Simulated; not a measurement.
Molecular dynamics of C3H9FSi

Input file:

```yaml
crystal:
  periodic: [false, false, false]
  atoms:
    - { symbol: Si, position_ang: [0.007493, -0.043286, -0.074034] }
    - { symbol: F, position_ang: [0.035205, -0.216686, 1.632847] }
    - { symbol: C, position_ang: [1.811707, 0.043952, -0.65171] }
    - { symbol: H, position_ang: [2.357496, -0.861853, -0.368682] }
    - { symbol: H, position_ang: [1.856872, 0.143983, -1.742608] }
    - { symbol: H, position_ang: [2.324404, 0.903397, -0.207931] }
    - { symbol: C, position_ang: [-0.932583, 1.559458, -0.45354] }
    - { symbol: H, position_ang: [-1.958959, 1.510793, -0.075649] }
    - { symbol: H, position_ang: [-0.439743, 2.420981, 0.008482] }
    - { symbol: H, position_ang: [-0.973673, 1.72855, -1.536143] }
    - { symbol: C, position_ang: [-0.883534, -1.565056, -0.77175] }
    - { symbol: H, position_ang: [-1.901849, -1.638086, -0.37552] }
    - { symbol: H, position_ang: [-0.945307, -1.500946, -1.864921] }
    - { symbol: H, position_ang: [-0.349728, -2.4853, -0.512242] }
basis:
  gaussian: { orbitals: "6-31G" }
hamiltonian:
  xc: b3lyp
  dispersion: d4
md:
  timestep: 0.5
  n_steps: 300
  ensemble: nve
  temperature: 300.0
  initial_velocities: maxwell_boltzmann
  seed: 206502
  masses: [{ species: H, mass: 2.014 }]
```

Launched with:

```bash
$ dft run input.yaml --threads 1 --pin off --max-ram 2048MiB --backend cpu --events-out ev --progress --plain --runs-dir out
```

It starts from a relaxed structure.

Output, in part (step lines, the closing report, with atoms numbered from 0):

```
md step     0: t =     0.00 fs  T =   300.0 K  F+E_penalty+E_count = -13853.61565433 eV  E_kin = 0.465336 eV  conserved = -13853.15031834 eV  (23 SCF iters)
md step     1: t =     0.50 fs  T =   296.8 K  F+E_penalty+E_count = -13853.61055883 eV  E_kin = 0.460307 eV  conserved = -13853.15025190 eV  (25 SCF iters)
md step     2: t =     1.00 fs  T =   287.5 K  F+E_penalty+E_count = -13853.59612699 eV  E_kin = 0.446011 eV  conserved = -13853.15011591 eV  (25 SCF iters)
md step     3: t =     1.50 fs  T =   273.7 K  F+E_penalty+E_count = -13853.57442815 eV  E_kin = 0.424491 eV  conserved = -13853.14993707 eV  (25 SCF iters)
md step     4: t =     2.00 fs  T =   256.9 K  F+E_penalty+E_count = -13853.54823687 eV  E_kin = 0.398493 eV  conserved = -13853.14974388 eV  (25 SCF iters)
md step     5: t =     2.50 fs  T =   239.2 K  F+E_penalty+E_count = -13853.52058300 eV  E_kin = 0.371020 eV  conserved = -13853.14956251 eV  (25 SCF iters)
md step     6: t =     3.00 fs  T =   222.4 K  F+E_penalty+E_count = -13853.49433125 eV  E_kin = 0.344917 eV  conserved = -13853.14941450 eV  (24 SCF iters)
md step     7: t =     3.50 fs  T =   207.9 K  F+E_penalty+E_count = -13853.47183239 eV  E_kin = 0.322518 eV  conserved = -13853.14931487 eV  (22 SCF iters)
[... lines left out ...]
md step   297: t =   148.50 fs  T =   115.9 K  F+E_penalty+E_count = -13853.32898591 eV  E_kin = 0.179839 eV  conserved = -13853.14914684 eV  (21 SCF iters)
md step   298: t =   149.00 fs  T =   120.8 K  F+E_penalty+E_count = -13853.33658474 eV  E_kin = 0.187380 eV  conserved = -13853.14920516 eV  (22 SCF iters)
md step   299: t =   149.50 fs  T =   131.1 K  F+E_penalty+E_count = -13853.35268623 eV  E_kin = 0.203303 eV  conserved = -13853.14938355 eV  (22 SCF iters)
md step   300: t =   150.00 fs  T =   144.9 K  F+E_penalty+E_count = -13853.37447514 eV  E_kin = 0.224834 eV  conserved = -13853.14964132 eV  (24 SCF iters)
Total energy: -13853.37469882 eV, -509.1021300269 hartree
Atom 0 at     0.052378    -0.003628    -0.072501 Å, force    -0.178470    -0.625192     0.139076 eV/Å
Atom 1 at     0.117431    -0.235541     1.622669 Å, force    -0.104952     0.060283     0.170225 eV/Å
Atom 2 at     1.867808     0.004121    -0.621039 Å, force    -0.836959    -0.090252     1.272911 eV/Å
Atom 3 at     2.431405    -0.656702     0.026912 Å, force     0.080838    -0.534249     0.058769 eV/Å
Atom 4 at     1.890152    -0.327210    -1.618001 Å, force     0.383309    -0.516803    -1.557855 eV/Å
Atom 5 at     2.341909     0.947883    -0.520956 Å, force     0.365046     1.228294    -0.079193 eV/Å
Atom 6 at    -1.051480     1.472656    -0.436050 Å, force     0.449266     0.169354    -0.275616 eV/Å
Atom 7 at    -2.042617     1.288908    -0.043825 Å, force    -0.394227    -0.109792     0.104118 eV/Å
Atom 8 at    -0.710316     2.423732    -0.066422 Å, force     0.283298     0.491629     0.397871 eV/Å
Atom 9 at    -1.104061     1.573813    -1.517998 Å, force    -0.224678    -0.029241    -0.366611 eV/Å
Atom 10 at    -0.940673    -1.457420    -0.813229 Å, force     0.073529    -0.274368    -0.363228 eV/Å
Atom 11 at    -2.003340    -1.205795    -0.752915 Å, force    -0.083328     0.037349    -0.085540 eV/Å
Atom 12 at    -0.696948    -1.687600    -1.869482 Å, force    -0.024473     0.338019     0.311233 eV/Å
Atom 13 at    -0.822985    -2.397380    -0.277744 Å, force     0.211801    -0.145030     0.273840 eV/Å
Dipole moment:     0.006943     0.099238    -0.572391 e Å
```

The steps, from the saved trajectory:

```tsv
time (fs)	T (K)	potential energy less start (eV)	conserved less start (meV/atom)
0	300	0.000	0.00
5	186	0.177	0.07
10	154	0.228	0.07
15	229	0.110	0.01
20	168	0.206	0.06
25	148	0.236	0.06
30	185	0.178	0.02
35	102	0.308	0.06
40	99	0.312	0.06
45	161	0.216	0.02
50	106	0.301	0.05
55	95	0.319	0.05
60	160	0.217	0.03
65	130	0.265	0.05
70	111	0.293	0.04
75	132	0.262	0.05
80	133	0.260	0.05
85	148	0.237	0.02
90	132	0.262	0.05
95	103	0.307	0.06
100	132	0.261	0.02
105	146	0.239	0.05
110	127	0.269	0.06
115	140	0.249	0.01
120	130	0.264	0.06
125	145	0.241	0.07
130	175	0.193	0.01
135	138	0.251	0.05
140	124	0.273	0.07
145	165	0.209	0.01
150	145	0.241	0.05
```

The run went to its last step. The conserved energy stayed within 0.092 meV per atom of its start (net change 0.048 meV per atom), so the integration is sound. Over the second half the temperature averaged 0.46 of the 300 K drawn at the start: a run that starts near a minimum puts about half its kinetic energy into the potential. A run of 0.15 ps of so small a system gives no equilibrium averages. Limits of this set-up: no polarisation functions.

The same pairs are bonded in the first frame and the last. Pairs count as bonded within 1.25 times the sum of covalent radii (0.12 Å more for H–H).

Last frame:

```xyz
14
Properties=species:S:1:pos:R:3
Si 0.052 -0.004 -0.072
F 0.117 -0.235 1.623
C 1.868 0.004 -0.621
H 2.431 -0.657 0.027
H 1.890 -0.327 -1.618
H 2.342 0.948 -0.521
C -1.052 1.473 -0.436
H -2.043 1.289 -0.044
H -0.710 2.424 -0.066
H -1.104 1.574 -1.518
C -0.941 -1.457 -0.813
H -2.003 -1.206 -0.753
H -0.697 -1.688 -1.869
H -0.823 -2.397 -0.278
```

Time of the run: 21 min on 1 thread of Arm Neoverse V1 (shared host), peak memory 0.14 GiB.
